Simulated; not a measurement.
The input (input.yaml):

```yaml
crystal:
  periodic: [false, false, false]
  atoms:
    - { symbol: Al, position_ang: [0.0, 0.0, 0.0] }
    - { symbol: F, position_ang: [0.0, 0.0, 2.04] }
    - { symbol: O, position_ang: [1.5415, 0.0, -0.89] }
    - { symbol: H, position_ang: [1.8414, -0.9519, -1.0449] }
    - { symbol: O, position_ang: [-1.5415, 0.0, -0.89] }
    - { symbol: H, position_ang: [-2.0512, -0.8467, -0.6815] }
    - { symbol: S, position_ang: [0.1147, 2.4267, 0.8072] }
    - { symbol: H, position_ang: [0.6673, 2.4659, 2.093] }
    - { symbol: H, position_ang: [0.0567, 1.1995, 1.9334] }
basis:
  gaussian: { orbitals: "6-31G*" }
hamiltonian:
  xc: cam_b3lyp
  dispersion: d4
relax:
  f_tol: 0.15
  max_steps: 25
  restrain:
    - { distance: [0, 6], at: 2.26, k: 30.0 }
    - { distance: [8, 1], at: 0.92, k: 30.0 }
    - { distance: [0, 1], at: 2.89, k: 30.0 }
    - { distance: [8, 6], at: 2.6, k: 30.0 }
```

Run as:

```bash
$ dft run input.yaml --threads 4 --pin off --max-ram 5120MiB --backend cpu --events-out ev --progress --plain --runs-dir out
```

Hardware: 4 threads of Arm Neoverse V1, on a shared host.

Question: Roughly how long does this run take, and how much memory?

Answer: 22 s, with a peak of 0.23 GiB, for 12 ionic steps.
